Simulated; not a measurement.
**Cost against result**

Saddle point of CH$_{6}$ClFSi, closed shell (CH₅FSi ([CH3][SiH2][F]) + HCl → CH₅ClSi ([CH3][SiH2][Cl]) + HF; bonds formed: Si1–Cl7, F2–H6; bonds broken: Si1–F2, H6–Cl7), PBE0-D4/def2-TZVP structure:

Si1  (-0.443, 0.210, -0.561)
F2  (1.369, 0.554, -1.231)
H3  (-0.544, -0.524, -1.851)
H4  (-1.689, 1.011, -0.531)
C5  (-0.205, -0.990, 0.829)
H6  (1.449, 1.345, -0.550)
Cl7  (0.534, 2.134, 0.589)
H8  (-0.872, -1.843, 0.674)
H9  (0.821, -1.364, 0.838)
H10  (-0.419, -0.533, 1.794)
(Å)

Barriers are electronic and count from the start structure reached by relaxing down the imaginary mode.

Basis: as named in each row; cores frozen in the correlated methods. B3LYP uses VWN-RPA correlation. Extrapolation: Hartree–Fock as exp(−7.88 √X), correlation as X^−2.97.

Times are rough, for one single point on 4 threads of a shared host (Intel Xeon).

The estimate by CCSD(T) at an estimated basis limit (MP2 extrapolated from triple and quadruple zeta, plus CCSD(T) − MP2 in triple zeta) is 164.4 kJ/mol.

```json
{"method": "HF", "basis": "STO-3G", "time (s)": "under 1", "barrier (kJ/mol)": "96.9", "method less estimate": "-67.5"}
{"method": "PBE-D4", "basis": "STO-3G", "time (s)": "under 1", "barrier (kJ/mol)": "-26.7", "method less estimate": "-191.2"}
{"method": "SPW92", "basis": "def2-SVP", "time (s)": "under 1", "barrier (kJ/mol)": "83.5", "method less estimate": "-80.9"}
{"method": "PBE-D4", "basis": "def2-SVP", "time (s)": "1", "barrier (kJ/mol)": "113.0", "method less estimate": "-51.4"}
{"method": "B3LYP-D4", "basis": "6-31G", "time (s)": "1", "barrier (kJ/mol)": "124.4", "method less estimate": "-40.1"}
{"method": "PBE0-D4", "basis": "def2-SVP", "time (s)": "2", "barrier (kJ/mol)": "130.0", "method less estimate": "-34.4"}
{"method": "SPW92", "basis": "def2-TZVPP", "time (s)": "3", "barrier (kJ/mol)": "101.3", "method less estimate": "-63.1"}
{"method": "BLYP-D4", "basis": "def2-TZVPP", "time (s)": "3", "barrier (kJ/mol)": "148.1", "method less estimate": "-16.3"}
{"method": "PBE-D4", "basis": "def2-TZVPP", "time (s)": "4", "barrier (kJ/mol)": "128.1", "method less estimate": "-36.4"}
{"method": "B3LYP-D4", "basis": "def2-TZVPP", "time (s)": "5", "barrier (kJ/mol)": "159.8", "method less estimate": "-4.7"}
{"method": "CCSD(T)", "basis": "def2-SVP", "time (s)": "5", "barrier (kJ/mol)": "171.7", "method less estimate": "7.3"}
{"method": "BHLYP-D4", "basis": "def2-TZVPP", "time (s)": "5", "barrier (kJ/mol)": "178.3", "method less estimate": "13.9"}
{"method": "r2SCAN-D4", "basis": "def2-TZVPP", "time (s)": "6", "barrier (kJ/mol)": "144.4", "method less estimate": "-20.0"}
{"method": "PBE0-D4", "basis": "def2-TZVPP", "time (s)": "6", "barrier (kJ/mol)": "144.5", "method less estimate": "-19.9"}
{"method": "wB97M-V", "basis": "def2-SVP", "time (s)": "6", "barrier (kJ/mol)": "136.0", "method less estimate": "-28.5"}
{"method": "CAM-B3LYP-D4", "basis": "def2-TZVPP", "time (s)": "6", "barrier (kJ/mol)": "164.9", "method less estimate": "0.5"}
{"method": "r2SCAN0-D4", "basis": "def2-TZVPP", "time (s)": "7", "barrier (kJ/mol)": "154.1", "method less estimate": "-10.3"}
{"method": "RPA on PBE", "basis": "def2-TZVPP", "time (s)": "8", "barrier (kJ/mol)": "171.2", "method less estimate": "6.7"}
{"method": "B2PLYP", "basis": "def2-TZVPP", "time (s)": "9", "barrier (kJ/mol)": "167.0", "method less estimate": "2.5"}
{"method": "PBE-QIDH", "basis": "def2-TZVPP", "time (s)": "9", "barrier (kJ/mol)": "158.4", "method less estimate": "-6.0"}
{"method": "B97M-V", "basis": "def2-TZVPP", "time (s)": "10", "barrier (kJ/mol)": "163.7", "method less estimate": "-0.7"}
{"method": "wB97X-V", "basis": "def2-TZVPP", "time (s)": "11", "barrier (kJ/mol)": "160.0", "method less estimate": "-4.5"}
{"method": "wB97M-V", "basis": "def2-TZVPP", "time (s)": "12", "barrier (kJ/mol)": "152.3", "method less estimate": "-12.1"}
{"method": "MP2", "basis": "def2-QZVPP", "time (s)": "30", "barrier (kJ/mol)": "159.3", "method less estimate": "-5.1"}
{"method": "CCSD(T)", "basis": "def2-TZVPP", "time (s)": "100", "barrier (kJ/mol)": "170.4", "method less estimate": "5.9"}
```

All methods are single points on the PBE0-D4 structures; a negative value means that the method puts the saddle structure below the start.

T1 diagnostic: at most 0.011.

Labels in which every atom is bracketed show which atoms are joined, not bond orders.
